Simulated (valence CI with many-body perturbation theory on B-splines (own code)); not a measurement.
**Valence orbitals of Ts CIV**

Computed by valence CI with perturbative core correlation (CI+MBPT): four valence electrons over a frozen Dirac-Fock core [Ne], a basis of 11 s, 11 p, 10 d, 8 f, 5 g, 2 h functions for each j, with the one-electron correlation potential Σ1 (screened to all orders), the two-electron term Σ2, the three-electron term Σ3, Breit, model QED; selected single and double excitations, second order for the rest, scaled by the run's own slope (own B-spline code, finite nucleus).

The last digits are not significant, and no measured levels were compared; by estimate large intervals hold to a few tenths of a per cent, small ones and those within an open d or f shell to about a per cent. Among the levels kept, up to 930 cm⁻¹ of a level comes from second order outside the variational space, and about a tenth of that is noise between levels of different J, which matters for small intervals. The start configuration was taken from a lighter ion of the sequence.

These are the spectroscopic orbitals of the CI (the correlating ones are not listed), shaped by the core and the other valence electrons. h is the expectation value of the core's Dirac-Fock operator, without the valence repulsion; Σ1 is computed up to l = 3 at one energy for each symmetry, that of its lowest orbital but kept below the first core excitation, so for empty shells it is not the orbital's own correlation shift; Breit and QED include the response of the core.

| Orbital | h (hartree) | Σ1 (cm⁻¹) | Breit (cm⁻¹) | QED (cm⁻¹) | ⟨r⟩ (bohr) |
| --- | --- | --- | --- | --- | --- |
| 3s1/2 | -849.07 | -11251 | 309459 | 248533 | 0.09345 |
| 4s1/2 | -448.23 | -3689 | 113183 | 96117 | 0.1794 |
| 5s1/2 | -275.22 | -1674 | 52154 | 46070 | 0.2945 |
| 6s1/2 | -185.69 | -904 | 28576 | 25507 | 0.4384 |
| 7s1/2 | -133.57 | -544 | 17320 | 15551 | 0.6111 |
| 8s1/2 | -100.63 | -353 | 11279 | 10164 | 0.8126 |
| 3p1/2 | -838.3 | -16195 | 524654 | 77202 | 0.08536 |
| 4p1/2 | -443.91 | -5368 | 192304 | 29072 | 0.1721 |
| 5p1/2 | -273.12 | -2462 | 86594 | 13913 | 0.2879 |
| 6p1/2 | -184.52 | -1337 | 47497 | 7698 | 0.4324 |
| 7p1/2 | -132.85 | -807 | 28808 | 4693 | 0.6057 |
| 8p1/2 | -100.16 | -525 | 18771 | 3068 | 0.8079 |
| 3p3/2 | -690.35 | -8436 | 171010 | 67374 | 0.1068 |
| 4p3/2 | -384.02 | -3179 | 68658 | 27761 | 0.2012 |
| 5p3/2 | -243.4 | -1545 | 42967 | 13963 | 0.3247 |
| 6p3/2 | -167.72 | -869 | 24421 | 7974 | 0.4770 |
| 7p3/2 | -122.46 | -537 | 15178 | 4970 | 0.6583 |
| 8p3/2 | -93.294 | -355 | 10072 | 3304 | 0.8680 |
| 3d3/2 | -677.82 | -12266 | 171620 | 1472 | 0.08968 |
| 4d3/2 | -379.25 | -3725 | 66751 | 1891 | 0.1852 |
| 5d3/2 | -241.07 | -1699 | 32779 | 1216 | 0.3096 |
| 6d3/2 | -166.41 | -929 | 18446 | 772 | 0.4628 |
| 7d3/2 | -121.65 | -566 | 11399 | 509 | 0.6448 |
| 3d5/2 | -652.28 | -8147 | 80383 | 11245 | 0.09527 |
| 4d5/2 | -368.21 | -2412 | 29548 | 5670 | 0.1922 |
| 5d5/2 | -235.39 | -1102 | 15176 | 3089 | 0.3181 |
| 6d5/2 | -163.12 | -606 | 8509 | 1839 | 0.4729 |
| 7d5/2 | -119.59 | -371 | 5254 | 1175 | 0.6566 |
| 4f5/2 | -366.06 | -2441 | 6054 | -1381 | 0.1654 |
| 5f5/2 | -234.31 | -1215 | 4239 | -668 | 0.2919 |
| 6f5/2 | -162.5 | -691 | 2517 | -372 | 0.4472 |
| 7f5/2 | -119.2 | -431 | 1682 | -228 | 0.6315 |
| 4f7/2 | -361.28 | -2070 | 2423 | 1133 | 0.1690 |
| 5f7/2 | -231.84 | -1015 | 1660 | 618 | 0.2960 |
| 6f7/2 | -161.07 | -575 | 929 | 371 | 0.4520 |
| 7f7/2 | -118.3 | -357 | 619 | 238 | 0.6369 |
| 5g7/2 | -231.66 |  | 138 | -420 | 0.2587 |
| 6g7/2 | -160.96 |  | 137 | -245 | 0.4149 |
| 7g7/2 | -118.23 |  | 102 | -155 | 0.6000 |
| 5g9/2 | -230.23 |  | 46.3 | 327 | 0.2613 |
| 6g9/2 | -160.13 |  | 45.7 | 191 | 0.4178 |
| 7g9/2 | -117.7 |  | 31.9 | 121 | 0.6032 |
| 6h9/2 | -160.11 |  |  |  | 0.3701 |
| 6h11/2 | -159.57 |  |  |  | 0.3722 |

Among the shells of the start configuration 3s2 3p2, Σ1 is largest in size for 3p1/2, where it is 0.0088 % of h.

Lowest root of each symmetry, sizes in configuration state functions:

```
J  Parity  Roots  Reference  Variational  Second order  Change by selected CI (cm⁻¹)  Change by second order (cm⁻¹)
0    even     15         59        24969         37112                        -34765                              0
1    even     22        127        31999        148802                        -27310                            -90
2    even     30        160        31997        350175                        -27629                           -257
3    even     19        116        31980        296601                        -30263                           -291
4    even     14         69        31995        239636                        -25185                           -374
5    even      3         25        31994         70009                        -23297                            -40
0     odd     11         56        25610         18110                        -23080                             -1
1     odd     27        147        31997        174414                        -29677                           -126
2     odd     29        174        32000        291814                        -27628                           -230
3     odd     21        141        31996        272220                        -29091                           -330
4     odd     11         84        31979        192819                        -22044                           -264
5     odd      3         36        31992         70162                        -31678                            -53
6     odd      1         11        19150         71831                        -24554                            -20
```

Time and hardware: the calculation behind this took 2.3 min (wall time) on one thread of Intel Xeon Platinum 8488C (Sapphire Rapids). The host was shared with other jobs.
